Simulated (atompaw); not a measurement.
## Which change was made? (Am, PAW (atompaw))

atompaw 4.2.0.5 input, output lines left out:

```
Am 95
GGA-PBE scalarrelativistic loggrid 2001 logderivrange -6 5 276
7 7 6 5 0 0
7 1 0
6 2 0
5 3 7
0 0 0
c
c
c
c
c
v
v
c
c
c
c
v
v
c
c
c
v
c
c
2
3.00 2.90 2.35 2.50
n
n
y
0.6
n
custom polynom gramschmidtortho besselshape
3 0 ultrasoft
1.90
3.00
2.30
3.00
3.00
3.00
```

Cutoffs, loose and tight: the cutoffs (Ry, on a coarse ladder) from which the occupation-weighted sum of valence levels, in a spherical-Bessel basis at the reference potential, stays within 10 and 1 mRy of its value at 400 Ry. They see the waves, projectors and local potential, not the compensation charge or the core.

The base gives: outcome: generated; cutoff, loose: 18 Ry; cutoff, tight: 25 Ry; bound ghosts: s, p, d.

(1) After one change the result is: outcome: generated; cutoff, loose: 21 Ry; cutoff, tight: 25 Ry; bound ghosts: s, p, d. Which change was it?
A. core [Xe] 4f14 5d10 6s2, valence charge 15; reference 5f6 6p6 6d0 7s0 7p0; waves now 7s (bound): rc 2.60 bohr; 7s channel at -0.8 Ry: rc 2.25 bohr; 6p (bound): rc 2.60 bohr; 7p (bound): rc 2.60 bohr; 6d (bound): rc 2.30 bohr; 6d channel at 0.25 Ry: rc 2.30 bohr; 5f (bound): rc 2.60 bohr; 5f channel at 2.45 Ry: rc 2.60 bohr; local potential ultrasoft scheme with l = 4 at 0 Ry, radius 2.05 bohr; core correction smooth core density matched at 2.35 bohr; augmentation besselshape compensation charge, radius 2.05 bohr; PAW radius 2.60 bohr; waves and projectors: custom polynom gramschmidtortho
B. all radii scaled by about 0.87 (s 1.64, p 2.00, d 2.60 bohr); local potential ultrasoft scheme with l = 3 at 0 Ry, radius 2.04 bohr; augmentation besselshape compensation charge, radius 2.52 bohr; PAW radius 2.60 bohr; waves and projectors: custom polynom gramschmidtortho; core correction smooth core density matched at 2.16 bohr
C. wave 7s (bound): rc 3.00 bohr becomes 7s (bound): rc 2.58 bohr
D. waves 6s (bound); 7s (bound); 6p (bound); 7p (bound); 6d (bound); 6d channel at 0.6 Ry; augmentation besselshape compensation charge, radius 2.90 bohr; PAW radius 3.00 bohr; waves and projectors: bloechl

## Answers

(1) C. The others give: all radii scaled by about 0.87 (s 1.64, p 2.00, d 2.60 bohr); local potential ultrasoft scheme with l = 3 at 0 Ry, radius 2.04 bohr; augmentation besselshape compensation charge, radius 2.52 bohr; PAW radius 2.60 bohr; waves and projectors: custom polynom gramschmidtortho; core correction smooth core density matched at 2.16 bohr → outcome: generated; cutoff, loose: 35 Ry; cutoff, tight: 40 Ry; bound ghosts: s, p, f | core [Xe] 4f14 5d10 6s2, valence charge 15; reference 5f6 6p6 6d0 7s0 7p0; waves now 7s (bound): rc 2.60 bohr; 7s channel at -0.8 Ry: rc 2.25 bohr; 6p (bound): rc 2.60 bohr; 7p (bound): rc 2.60 bohr; 6d (bound): rc 2.30 bohr; 6d channel at 0.25 Ry: rc 2.30 bohr; 5f (bound): rc 2.60 bohr; 5f channel at 2.45 Ry: rc 2.60 bohr; local potential ultrasoft scheme with l = 4 at 0 Ry, radius 2.05 bohr; core correction smooth core density matched at 2.35 bohr; augmentation besselshape compensation charge, radius 2.05 bohr; PAW radius 2.60 bohr; waves and projectors: custom polynom gramschmidtortho → outcome: generated; cutoff, loose: 25 Ry; cutoff, tight: 35 Ry; bound ghosts: s | waves 6s (bound); 7s (bound); 6p (bound); 7p (bound); 6d (bound); 6d channel at 0.6 Ry; augmentation besselshape compensation charge, radius 2.90 bohr; PAW radius 3.00 bohr; waves and projectors: bloechl → outcome: failed: atompaw: terminating projector 1016.

Cost: 5 timed runs behind this (1 unconverged or failed) lasted 15 to 26 s of wall time each (median 23 s), on one thread (processor not recorded).
